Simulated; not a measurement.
Consider the ligand exchange at a Ge–C bond: `NC#[C][GeH3]` + `N=C1O[SiH2]1` → `[GeH3]/[N]=C1\O[SiH2]1` + `C#CN`.

Isolated molecules relaxed with PBE0-D4/def2-TZVP; ΔE leaves out vibrations. CBS: MP2 limit from def2 TZ/QZ plus the TZ coupled-cluster correction, frozen cores. This one scheme is used for every species. Functionals use def2-TZVPP. For Ge outer-core shells are correlated without core-valence functions, which leaves a few kJ/mol of doubt a bond. Scalar relativity is left out up to krypton. Each species was taken in one conformer, which may not be the lowest.

```tsv
species	r2SCAN0-D4 energy (Eh)
`NC#[C][GeH3]`	-2210.82867
`N=C1O[SiH2]1`	-459.27378
`[GeH3]/[N]=C1\O[SiH2]1`	-2537.45503
`C#CN`	-132.64213
```

Q: Work out ΔE.

A: ΔE = (-2537.45503) + (-132.64213) − (-2210.82867) − (-459.27378) = 0.00529 Eh = +13.9 kJ/mol. CCSD(T)/CBS gives +9.5 kJ/mol.

Largest T1 diagnostic among the species: 0.017.

The D4 term adds −4.7 kJ/mol with B3LYP and −2.5 kJ/mol with PBE0; it sums over pairs of atoms, weighted by their polarisabilities, and B3LYP, whose exchange is more repulsive, gets the larger term. Leaving LDA and LC-ωPBE aside and taking each functional with its dispersion term where it has one, the values, not all of them listed here, spread over 9.9 kJ/mol, from BLYP-D4 to HSE06-D4.

B3LYP here is the variant with VWN-RPA as its local correlation; programs differ in this.

Wall-clock times of runs on species here (6 to 10 atoms): HSE06-D4/def2-TZVPP single point, 0.6 s on 2 threads; PBE0-D4/def2-TZVP vibrational analysis (4 runs), 15 s to 3.2 min each on 2 to 4 threads. They ran on Arm Neoverse V1 or Arm Neoverse V2 (where recorded). Some hosts were shared, so the times are rough. The program was a development build.
